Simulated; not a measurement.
Isolated molecules relaxed with PBE0-D4/def2-TZVP; ΔE leaves out vibrations. CCSD(T)/CBS is the MP2 limit (def2-TZVPP, def2-QZVPP) plus CCSD(T) − MP2 in def2-TZVPP, frozen cores. Functionals use def2-TZVPP. Each species was taken in one conformer, which may not be the lowest.

Consider the redistribution: `NB(Cl)Cl` + `C[NH][Al]([Cl])[Cl]` → `CNB(Cl)Cl` + `[NH2][Al]([Cl])[Cl]`.

```json
{"level": "r2SCAN-D4", "ΔE (kJ/mol)": "-11.4"}
{"level": "revPBE", "ΔE (kJ/mol)": "-9.5"}
{"level": "RPA@PBE/def2-TZVPP", "ΔE (kJ/mol)": "-10.5"}
{"level": "CCSD/CBS(def2)", "ΔE (kJ/mol)": "-12.6"}
```

Question: What does CCSD(T)/CBS give? (Estimate.)

Answer: the program gave: -13.1 kJ/mol. The listed levels differ from it by 1.7, 3.6, 2.6, 0.5 kJ/mol.

Largest T1 diagnostic among the species: 0.011.

Leaving LDA and LC-ωPBE aside and taking each functional with its dispersion term where it has one, the values, not all of them listed here, spread over 1.3 kJ/mol, from PBE-QIDH to BLYP-D4. At CCSD(T), def2-SVP lies +3.8 kJ/mol from the extrapolated value and def2-TZVPP +1.3 kJ/mol.

CCSD(T)/CBS has its own doubt, a few kJ/mol and more with outer-core shells, so smaller differences from it don't rank the levels.

Wall-clock times of runs on species here (6 to 9 atoms): BLYP-D4/def2-TZVPP single point (4 runs), 1.6 to 2.5 s each; PBE0-D4/def2-TZVP vibrational analysis (4 runs), 55 s to 1.8 min each. They ran on 2 to 4 threads of AMD EPYC 7R13 or Arm Neoverse V2 (where recorded). Some hosts were shared, so the times are rough. The program was a development build.
